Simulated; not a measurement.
Born–Oppenheimer molecular dynamics of AlBH₅NS (9 atoms, charge 0, multiplicity 1). It starts at the highest image of a converged band. Of that band: The profile has 2 maxima (images 3, 6) with wells between them (image 4): this band takes more than one step, which may be the mechanism or a detour left from its start path. Neighbouring images differ by up to 1.7 eV, so the band resolves the path poorly. A vibrational analysis at the climbing image gives one clearly imaginary mode, 1283i cm⁻¹: a first-order saddle point.

Level of theory: RKS PBE/def2-mTZVP.

```
ensemble                      : NVE (velocity Verlet)
time step                     : 0.5 fs
steps asked                   : 200
starting velocities drawn for : 100 K
seed                          : 2812
```

First frame:

```xyz
9
Properties=species:S:1:pos:R:3
B -1.792 0.776 0.014
S -1.193 0.418 1.657
Al 0.531 -1.020 1.175
N 1.331 -0.496 -0.479
H -2.724 1.525 -0.083
H -1.299 0.296 -0.974
H 2.185 -0.688 0.756
H 1.817 -1.215 -1.028
H 1.233 0.358 -1.055
```

Q: What does the run give?

A: All steps were run.

```json
{"steps done": "200", "time covered": "100 fs", "mean temperature over the second half": "794 K", "spread of the potential energy over the second half": "20.4 meV per atom", "mean potential energy of the second half above the start": "-69.9 meV per atom"}
```

The conserved energy stayed within 0.84 meV per atom of its start (net change -0.11 meV per atom), so the integration is sound. The system heated up, since it started high on the potential surface and ran downhill. A run of 0.1 ps of so small a system gives no equilibrium averages. The orbitals stay closed-shell, which can raise the energy where a bond breaks towards radicals; this wasn't checked here.

Q: What happens to the structure?

A: The step under study would form N4–H7 and break Al3–H7. These pairs go: N4–H7 1.51 → 1.04 Å, Al3–H7 1.74 → 3.32 Å. In the last frame they stand as after the step (other bonds may differ from the relaxed reactants and products). Also parted: Al3–N4 1.91 → 3.66 Å. It ends as AlBH2S + H3N. Pairs count as bonded within 1.25 times the sum of covalent radii (0.12 Å more for H–H). Another seed would give other details.

Q: How do temperature and energy run in time?

A: 
```tsv
time (fs)	T (K)	potential energy less start (eV)	conserved less start (meV/atom)
0.0	100	0.000	0.00
5.0	80	0.018	0.02
10.0	144	-0.039	0.07
15.0	912	-0.738	-0.36
20.0	1025	-0.839	-0.22
25.0	1415	-1.193	-0.38
30.0	1298	-1.089	-0.56
35.0	1272	-1.063	-0.26
40.0	1192	-0.993	-0.54
45.0	1115	-0.921	-0.22
50.0	1147	-0.953	-0.58
55.0	982	-0.799	-0.18
60.0	1048	-0.862	-0.43
65.0	863	-0.692	-0.12
70.0	975	-0.796	-0.44
75.0	755	-0.594	-0.21
80.0	817	-0.651	-0.28
85.0	746	-0.587	-0.21
90.0	661	-0.509	-0.20
95.0	773	-0.611	-0.18
100.0	644	-0.493	-0.11
```

The run took 5.1 min on 2 threads of Arm Neoverse V1, with other jobs on the host, peak memory 0.13 GiB.
